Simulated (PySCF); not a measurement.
The aim was a calculation of C₄H₁₀O, singlet, at a GFN2-xTB geometry with M06/STO-3G run with PySCF.

Here is a job for PySCF.
```python
from pyscf import gto, scf, dft

mol = gto.M(
    atom='''
C    -2.50952667   -0.11271046    0.13381353
C    -1.18241311   -0.05565564   -0.61255972
C     0.00006199    0.00132060    0.34916149
C     1.33492427    0.05877013   -0.38525329
O     2.37065623    0.10911372    0.57317068
H    -2.55146089   -0.99462734    0.76884867
H    -3.34093224   -0.15286017   -0.56605456
H    -2.63091770    0.76660652    0.76220143
H    -1.16625082    0.82520369   -1.25876653
H    -1.08678075   -0.93632417   -1.25211817
H    -0.07888728    0.88179725    0.98877387
H     0.00049772   -0.87784502    0.99541510
H     1.36587285    0.94922887   -1.03103334
H     1.44614708   -0.83012390   -1.02431772
''',
    basis='sto-3g',
    verbose=4,
)

mf = dft.RKS(mol)
mf.xc = 'm06'
mf.kernel()
```

What the program printed (banner, timings and long lists left out):

```
Traceback (most recent call last):
  File "input.py", line 3, in <module>
  File "site-packages/pyscf/gto/mole.py", line 119, in M
  File "site-packages/pyscf/gto/mole.py", line 2604, in build
  File "site-packages/pyscf/gto/mole.py", line 2392, in nelec
RuntimeError: Electron number 41 and spin 0 are not consistent
Note mol.spin = 2S = Nalpha - Nbeta, not 2S+1
```

Problem. Why isn't this the intended calculation, and what should change?

Solution. The line of atom 15 (H) was lost. The program stops before any SCF cycle: `RuntimeError: Electron number 41 and spin 0 are not consistent`. Mend: put the missing hydrogen line back.
```diff
+H     3.21918334    0.14568675    0.12071370
 ''',
```
The mended run converges to -230.48921 Eh.
